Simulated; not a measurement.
Q: The mean radii <r> (bohr) of the occupied orbitals of an atom or ion are listed with their occupations. Calculated with a radial shooting solver on a logarithmic mesh with Libxc functionals: Dirac Kohn-Sham, PBE, spin-unpolarised, spherical densities, finite nucleus; Fermi nuclear charge, rms radius of each element as measured or else 0.836 A^(1/3) + 0.57 fm.

| orbital | occ. | <r> |
|---|---|---|
| 1s1/2 | 2 | 0.01052 |
| 2s1/2 | 2 | 0.04319 |
| 2p1/2 | 2 | 0.03387 |
| 2p3/2 | 4 | 0.04655 |
| 3s1/2 | 2 | 0.1139 |
| 3p1/2 | 2 | 0.1056 |
| 3p3/2 | 4 | 0.1282 |
| 3d3/2 | 4 | 0.1095 |
| 3d5/2 | 6 | 0.1157 |
| 4s1/2 | 2 | 0.2442 |
| 4p1/2 | 2 | 0.2399 |
| 4p3/2 | 4 | 0.2813 |
| 4d3/2 | 4 | 0.2730 |
| 4d5/2 | 6 | 0.2842 |
| 4f5/2 | 6 | 0.2635 |
| 4f7/2 | 8 | 0.2687 |
| 5s1/2 | 2 | 0.4802 |
| 5p1/2 | 2 | 0.4880 |
| 5p3/2 | 4 | 0.5615 |
| 5d3/2 | 4 | 0.5865 |
| 5d5/2 | 6 | 0.6063 |
| 6s1/2 | 2 | 0.8716 |
| 5f5/2 | 4 | 0.6559 |

Name the element and its charge.

A: Z = 108, hassium, charge +24: Hs24+ in [Hg] 5f(5/2: 4, 7/2: 0). The 1s radius gives Z: for a bare nucleus <r> = (2 gamma + 1)/(2Z) with gamma = sqrt(1 - (Z/c)^2), 0.01033 bohr for Z = 108, and screening makes it slightly larger (0.01052 here). The occupations add up to 84, and the charge is Z minus that.

The run behind this needed 0.19 s on one thread (processor not recorded).
